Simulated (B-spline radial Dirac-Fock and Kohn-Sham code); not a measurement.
**How the levels of uranium move as electrons are removed**

These are calculated numbers from a radial atomic solver; the model is Dirac-Fock energy differences between relaxed states, corrected for Breit and QED terms. Each ion is free and in its tabulated ground configuration. Correlation energy is missing from these numbers.

Reference: U⁸⁺, [Xe] 4f14 5d10 6s2 6p4, with N1 1570.6 eV, N3 1172.6 eV, O2 378.9 eV, O4 220.9 eV, P2,3 120.0 eV. Shifts from it, in eV (a dash: the subshell is empty, belongs to an open shell averaged over j, or its hole state is left out as unreliable):

```tsv
ion	configuration	N1	N3	O2	O4	P2,3
U⁹⁺	[Xe] 4f14 5d10 6s2 6p3	+18.0	+17.9	–	+17.0	+14.3
U¹⁰⁺	[Xe] 4f14 5d10 6s2 6p2	+36.5	+36.4	+34.9	+34.4	+29.0
U¹¹⁺	[Xe] 4f14 5d10 6s2 6p1	+55.5	+55.3	+53.1	+52.3	+44.1
U¹²⁺	[Xe] 4f14 5d10 6s2	+75.1	+74.8	+71.8	+70.6	–
```
